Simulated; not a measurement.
A nudged elastic band was laid between two geometries of C2H6AlF + H2 (12 atoms, charge 0, multiplicity 1).

The calculation used RKS PBE0-D4/6-31G*.

| Item | Value |
| --- | --- |
| movable images | 5 |
| climbing image | yes |
| spring | 5.0 eV/Å² |
| optimiser | quadratic models (default) |
| start path | through a guess of the saddle point |
| force threshold | 0.05 eV/Å |
| iteration limit | 60 |
| end points | relaxed |

Initial state:

```xyz
12
Properties=species:S:1:pos:R:3
Al 0.002 -0.263 -0.065
F -0.003 -0.717 1.540
C 1.747 -0.069 -0.918
H 2.173 -1.051 -1.164
H 1.694 0.503 -1.852
H 2.467 0.427 -0.256
C -1.744 -0.058 -0.917
H -2.355 -0.961 -0.794
H -2.310 0.764 -0.461
H -1.666 0.149 -1.991
H 0.081 2.359 0.697
H 0.061 2.001 1.351
```

Final state:

```xyz
12
Properties=species:S:1:pos:R:3
Al 0.004 -0.240 -0.033
F 0.004 -0.662 1.582
C 1.746 -0.111 -0.904
H 2.161 -1.108 -1.101
H 1.694 0.414 -1.866
H 2.474 0.412 -0.272
C -1.741 -0.033 -0.885
H -2.192 -1.011 -1.095
H -2.444 0.504 -0.238
H -1.678 0.506 -1.837
H 0.060 2.358 0.568
H 0.058 2.054 1.250
```

Problem. What changes between the two ends?

Solution. No bond is made or broken.

Problem. Give the energies along the band, and the barrier.

Solution. It converged. The highest image is number 0 of 0 to 6, 0.000 eV above the ends, which have the same energy within 2 meV. The highest image is an end point: on this band no image between the ends rises above it.

```json
{"image": "0", "path coordinate (Å)": "0.00", "energy (eV)": "0.000"}
{"image": "1", "path coordinate (Å)": "0.15", "energy (eV)": "0.000"}
{"image": "2", "path coordinate (Å)": "0.30", "energy (eV)": "0.000"}
{"image": "3", "path coordinate (Å)": "0.48", "energy (eV)": "-0.001"}
{"image": "4", "path coordinate (Å)": "0.66", "energy (eV)": "-0.002"}
{"image": "5", "path coordinate (Å)": "0.85", "energy (eV)": "-0.002"}
{"image": "6", "path coordinate (Å)": "1.03", "energy (eV)": "-0.002"}
```

Run time: 2.6 min on 1 thread of Intel(R) Xeon(R) 6975P-C (Granite Rapids), on a shared host, peak memory 0.17 GiB.
